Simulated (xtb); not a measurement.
xtb input (GFN2-xTB):

```bash
xtb mol.xyz --gfn 2 --sp --chrg 1 --uhf 1
```
mol.xyz:
```
3

Ge     0.00319734    -0.00156777     0.93712718
I      1.07271615    -1.87185257    -0.28970187
I     -1.07464661     1.87279915    -0.27611076
```

Output:

```
-----------------------------------------------------------
     |                   =====================                   |
     |                           x T B                           |
     |                   =====================                   |
     |                         S. Grimme                         |
     |          Mulliken Center for Theoretical Chemistry        |
     |                    University of Bonn                     |
      -----------------------------------------------------------

   xtb is free software: you can redistribute it and/or modify it under
   the terms of the GNU Lesser General Public License as published by
   the Free Software Foundation, either version 3 of the License, or
   (at your option) any later version.

   xtb is distributed in the hope that it will be useful,
   but WITHOUT ANY WARRANTY; without even the implied warranty of
   MERCHANTABILITY or FITNESS FOR A PARTICULAR PURPOSE.  See the
   GNU Lesser General Public License for more details.

   Cite this work as:
   * C. Bannwarth, E. Caldeweyher, S. Ehlert, A. Hansen, P. Pracht,
     J. Seibert, S. Spicher, S. Grimme, WIREs Comput. Mol. Sci., 2020, 11,
     e01493. DOI: 10.1002/wcms.1493

   for GFN2-xTB:
   * C. Bannwarth, S. Ehlert and S. Grimme., J. Chem. Theory Comput., 2019,
     15, 1652-1671. DOI: 10.1021/acs.jctc.8b01176
   for GFN1-xTB:
   * S. Grimme, C. Bannwarth, P. Shushkov, J. Chem. Theory Comput., 2017,
     13, 1989-2009. DOI: 10.1021/acs.jctc.7b00118
   for GFN0-xTB:
   * P. Pracht, E. Caldeweyher, S. Ehlert, S. Grimme, ChemRxiv, 2019, preprint.
     DOI: 10.26434/chemrxiv.8326202.v1
   for GFN-FF:
   * S. Spicher and S. Grimme, Angew. Chem. Int. Ed., 2020, 59, 15665-15673.
     DOI: 10.1002/anie.202004239

   for ALPB and GBSA implicit solvation:
   * S. Ehlert, M. Stahn, S. Spicher, S. Grimme, J. Chem. Theory Comput.,
     2021, 17, 4250-4261. DOI: 10.1021/acs.jctc.1c00471

   for ddCOSMO and CPCM-X implicit solvation:
   * M. Stahn, S. Ehlert, S. Grimme, J. Phys. Chem. A,
     2023, XX, XXXX-XXXX. DOI: 10.1021/acs.jpca.3c04382

   for DFT-D4:
   * E. Caldeweyher, C. Bannwarth and S. Grimme, J. Chem. Phys., 2017,
     147, 034112. DOI: 10.1063/1.4993215
   * E. Caldeweyher, S. Ehlert, A. Hansen, H. Neugebauer, S. Spicher,
     C. Bannwarth and S. Grimme, J. Chem. Phys., 2019, 150, 154122.
     DOI: 10.1063/1.5090222
   * E. Caldeweyher, J.-M. Mewes, S. Ehlert and S. Grimme, Phys. Chem. Chem. Phys.
     2020, 22, 8499-8512. DOI: 10.1039/D0CP00502A

   for sTDA-xTB:
   * S. Grimme and C. Bannwarth, J. Chem. Phys., 2016, 145, 054103.
     DOI: 10.1063/1.4959605

   in the mass-spec context:
   * V. Asgeirsson, C. Bauer and S. Grimme, Chem. Sci., 2017, 8, 4879.
[...]
        13                         -0.2895509              -7.8791
        14                         -0.2808405              -7.6421
       ...                                ...                  ...
        27                          1.2282060              33.4212
      -------------------------------------------------------------
                  HL-Gap            0.1182914 Eh            3.2189 eV
             Fermi-level           -0.6179790 Eh          -16.8161 eV

 SCC (total)                   0 d,  0 h,  0 min,  0.010 sec
 SCC setup                      ...        0 min,  0.000 sec (  1.932%)
 Dispersion                     ...        0 min,  0.000 sec (  0.433%)
 classical contributions        ...        0 min,  0.000 sec (  0.411%)
 integral evaluation            ...        0 min,  0.002 sec ( 16.419%)
 iterations                     ...        0 min,  0.005 sec ( 57.052%)
 molecular gradient             ...        0 min,  0.002 sec ( 21.438%)
 printout                       ...        0 min,  0.000 sec (  1.696%)

         :::::::::::::::::::::::::::::::::::::::::::::::::::::
         ::                     SUMMARY                     ::
         :::::::::::::::::::::::::::::::::::::::::::::::::::::
         :: total energy              -9.161342540231 Eh    ::
         :: gradient norm              0.024849409625 Eh/a0 ::
         :: HOMO-LUMO gap              3.218871837930 eV    ::
         ::.................................................::
         :: SCC energy                -9.175249441818 Eh    ::
         :: -> isotropic ES            0.082225161604 Eh    ::
         :: -> anisotropic ES          0.005788840932 Eh    ::
         :: -> anisotropic XC         -0.005424585297 Eh    ::
         :: -> dispersion             -0.003035790224 Eh    ::
         :: repulsion energy           0.013906901587 Eh    ::
         :: add. restraining           0.000000000000 Eh    ::
         :: total charge               1.000000000000 e     ::
         :::::::::::::::::::::::::::::::::::::::::::::::::::::

           -------------------------------------------------
          |                Property Printout                |
           -------------------------------------------------

    * Orbital Energies and Occupations

         #    Occupation            Energy/Eh            Energy/eV
      -------------------------------------------------------------
         1        2.0000           -0.9844237             -26.7875
         2        2.0000           -0.9826178             -26.7384
         3        2.0000           -0.9197040             -25.0264
         4        2.0000           -0.7071179             -19.2417
         5        2.0000           -0.6788363             -18.4721
         6        2.0000           -0.6726883             -18.3048
         7        2.0000           -0.6677761             -18.1711
         8        1.9999           -0.6610208             -17.9873
         9        1.0001           -0.6430625             -17.4986 (HOMO)
Note: The following floating-point exceptions are signalling: IEEE_DENORMAL
normal termination of xtb
        10                         -0.5247711             -14.2797 (LUMO)
        11                         -0.4536389             -12.3441
        12                         -0.4034361             -10.9781
        13                         -0.2895509              -7.8791
        14                         -0.2808405              -7.6421
        15                         -0.2751136              -7.4862
        16                         -0.2611754              -7.1069
        17                         -0.2406712              -6.5490
        18                         -0.2392285              -6.5097
        19                         -0.2313803              -6.2962
        20                         -0.2258374              -6.1453
       ...                                ...                  ...
        27                          1.2282060              33.4212
      -------------------------------------------------------------
                  HL-Gap            0.1182914 Eh            3.2189 eV
             Fermi-level           -0.6179790 Eh          -16.8161 eV

     #   Z          covCN         q      C6AA      α(0)
     1  32 Ge       1.763     0.493   242.856    32.571
     2  53 I        0.889     0.254   353.783    32.470
     3  53 I        0.889     0.254   353.783    32.470

 Mol. C6AA /au·bohr⁶  :       2811.374621
 Mol. C8AA /au·bohr⁸  :     258430.724631
 Mol. α(0) /au        :         97.510863

Wiberg/Mayer (AO) data.
largest (>0.10) Wiberg bond orders for each atom

 ---------------------------------------------------------------------------
     #   Z sym  total        # sym  WBO       # sym  WBO       # sym  WBO
 ---------------------------------------------------------------------------
     1  32 Ge   2.732 --     2 I    1.366     3 I    1.366
     2  53 I    1.648 --     1 Ge   1.366     3 I    0.282
     3  53 I    1.648 --     1 Ge   1.366     2 I    0.282
 ---------------------------------------------------------------------------

Topologies differ in total number of bonds
Writing topology from bond orders to xtbtopo.mol

molecular dipole:
                 x           y           z       tot (Debye)
 q only:        0.002      -0.001       0.601
   full:        0.007      -0.004       2.096       5.327
molecular quadrupole (traceless):
                xx          xy          yy          xz          yz          zz
 q only:       -1.932      -5.463       4.462      -0.011       0.030      -2.530
  q+dip:       -1.085       1.553      -2.903       0.020      -0.017       3.987
   full:       -0.278       3.552      -4.436       0.023      -0.027       4.714

           -------------------------------------------------
          | TOTAL ENERGY               -9.161342540231 Eh   |
          | GRADIENT NORM               0.024849409625 Eh/α |
          | HOMO-LUMO GAP               3.218871837930 eV   |
           -------------------------------------------------

------------------------------------------------------------------------
------------------------------------------------------------------------
 total:
 SCF:
```
